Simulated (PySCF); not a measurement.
**Computed structure and properties of [Gd(NC)2]+**

System: [Gd(NC)2]+ (singlet in the valence; each metal's 4f electrons, 7 of them, lie in its core potential, out of spins and levels); start: template (C2v). Method: PySCF 2.14.0, RKS PBE0, Gd lcecp-1-SVP with ECP53, N def2-SVP, C def2-SVP; non-relativistic Hamiltonian with scalar-relativistic core potentials where named; density fitting; no spin-orbit coupling.

Input of the relaxation:

```python
mol = gto.M(atom='''
Gd     0.00000     0.00000    -0.29345
N      2.14980    -0.00000     0.66865
C      3.22680    -0.00000     1.15065
N     -2.14980     0.00000     0.66865
C     -3.22680     0.00000     1.15065''',
    basis={'Gd': 'lcecp-1-SVP', 'N': 'def2-SVP', 'C': 'def2-SVP'},
    ecp={'Gd': 'lcecp-1-SVP'},
    charge=1, spin=0)
mf = dft.RKS(mol, xc='PBE0')
mf.grids.atom_grid = (50, 194)  # f atoms: unpruned, at least (60, 302)
mf = mf.density_fit()  # fitting sets: Gd AutoAux, N def2-universal-JKFIT, C def2-universal-JKFIT
mf.conv_tol = 1e-08; mf.max_cycle = 55
mf.kernel(dm0)  # dm0: converged density of the start geometry
# quasi-Newton relaxation in Cartesian coordinates to a largest gradient under 0.00045 Eh/bohr, steps kept in the point group
```

Run from Python with OMP_NUM_THREADS=2; the lines above give its settings. Where DIIS fails, smearing, a level shift and second-order steps follow.
It took 25 s on 2 threads of Intel(R) Xeon(R) 6975P-C (Granite Rapids) (shared host), from the converged density of the start.

Course of the relaxation:

```
step  energy above end (eV)  largest force component within the symmetry (eV/Å)
   0                 0.8228                                               4.046
   1                 0.3613                                               1.953
   2                 0.1312                                               0.824
   3                 0.0899                                               0.353
   4                 0.0405                                               0.603
   5                 0.0168                                               0.390
   6                 0.0060                                               0.069
   7                 0.0052                                               0.103
   8                 0.0044                                               0.155
   9                 0.0028                                               0.262
  10                 0.0014                                               0.207
  11                 0.0002                                               0.074
  12                 0.0000                                               0.005
```

Relaxed geometry (C2v):

```xyz
5

Gd    0.0000    0.0000   -0.5730
N     1.7510    0.0000    0.6289
C     2.7218    0.0000    1.3302
N    -1.7510    0.0000    0.6289
C    -2.7218    0.0000    1.3302
```

```
    contact      Å
Gd1–N2 (NC)  2.124
Gd1–N4 (NC)  2.124
```

On the finer grid (75, 302):

| Property | Result |
| --- | --- |
| HOMO | -12.79 eV |
| LUMO | -8.29 eV |
| Dipole about the centre of mass | 7.66 D |
| Set of Mulliken populations of Gd1 outside the core potential | s 2.18, p 6.13, d 1.04, f 0.05 |
| D3(BJ) dispersion energy (not in the energies) | -0.121 eV |

| atom | Mulliken (e) | Löwdin (e) | spin (e) |
| --- | --- | --- | --- |
| Gd1 | 1.60 | 1.30 | 0.00 |
| N2 | -0.34 | -0.25 | 0.00 |
| C3 | 0.05 | 0.10 | 0.00 |
| N4 | -0.34 | -0.25 | 0.00 |
| C5 | 0.05 | 0.10 | 0.00 |

The 4f levels lie in the core potential and are missing. Their spin isn't counted.

On the grid (50, 194), as all that follows. Harmonic modes: a minimum within the noise of the softest modes; lowest 59 cm⁻¹ (negative: unstable), highest 2088 cm⁻¹, zero-point energy 0.358 eV.

Taking off one NC (charge -1, singlet; the rest: singlet) in vacuum, both parts rigid, costs 13.76 eV; the small basis without counterpoise inflates it. Most of it is the attraction of opposite charges; other ways to part are cheaper, and one spin state was tried for the rest.

Rigid scan of NC along the line from its metal:

```csv
distance to N2 (Å),energy (eV)
1.82,1.288
1.92,0.497
2.02,0.108
2.12,0.000
2.22,0.083
2.32,0.292
2.52,0.918
2.82,2.008
3.22,3.288
3.72,4.398
```

One start shape was tried, so this needn't be the lowest isomer.

An lcecp potential fixes the number of 4f electrons, so in runs with it no electron can move into or out of that shell.
